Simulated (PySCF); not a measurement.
**Ag(C2H4)Cl: computed shieldings and shifts**

Ag(C2H4)Cl, C2H4AgCl, point group C2v.

Geometry (Å), atoms numbered from 1 in this order:
```xyz
8

Ag   -0.010    0.015   -1.374
C    -0.382    0.554    0.792
C     0.391   -0.569    0.774
H     0.065    1.550    0.883
H    -1.471    0.494    0.883
H    -0.053   -1.566    0.850
H     1.482   -0.510    0.851
Cl   -0.022    0.032   -3.658
```

GIAO calculations in PySCF on the PBE0-D3(BJ)/def2-SVP structure: isolated species, scalar relativity only through the core potential, equivalent atoms averaged; basis pcSseg-1 (def2-TZVP on Ag).

**Question.** Give the isotropic shieldings (ppm) with PBE0, wB97X-D.

**Answer.** 
| atoms | environment | PBE0 | wB97X-D |
| --- | --- | --- | --- |
| Cl8 | chlorine bonded to Ag | 960 | 1010 |
| C2/C3 | carbon bonded to C, Ag, 2 H | 73.6 | 72.2 |
| H4/H5/H6/H7 | hydrogen on a carbon bonded to C, Ag | 25.60 | 25.68 |
| HOMO–LUMO gap (eV) | – | 5.13 | 8.73 |

**Question.** And the chemical shifts, against references computed in the same way?

**Answer.** 
| atoms | nucleus, reference | PBE0 | wB97X-D |
| --- | --- | --- | --- |
| Cl8 | 35Cl, HCl | -17 | -71 |
| C2/C3 | 13C, TMS | 110.9 | 112.4 |
| H4/H5/H6/H7 | 1H, TMS | 5.67 | 5.70 |

**Question.** Which part of the shielding of Cl8 depends on the functional?

**Answer.** Diamagnetic: PBE0 1148, wB97X-D 1148 ppm; paramagnetic: PBE0 -188, wB97X-D -138 ppm. The diamagnetic part, set mainly by inner electrons, hardly moves; the paramagnetic part goes with low-lying magnetically allowed excitations and carries the spread.

Ag is described by an effective core potential, so it has no shielding of its own here; spin–orbit effects on the atoms bonded to it, which can be large, are absent, and the values of these neighbours are rough.

Wall-clock times with 8 atoms in the input: PBE0/pcSseg-1 Ag:def2-TZVP NMR shielding, 9.3 s; wB97X-D/pcSseg-1 Ag:def2-TZVP NMR shielding, 12 s. They ran on one thread (processor not recorded). The times give a sense of scale, and aren't a controlled comparison.
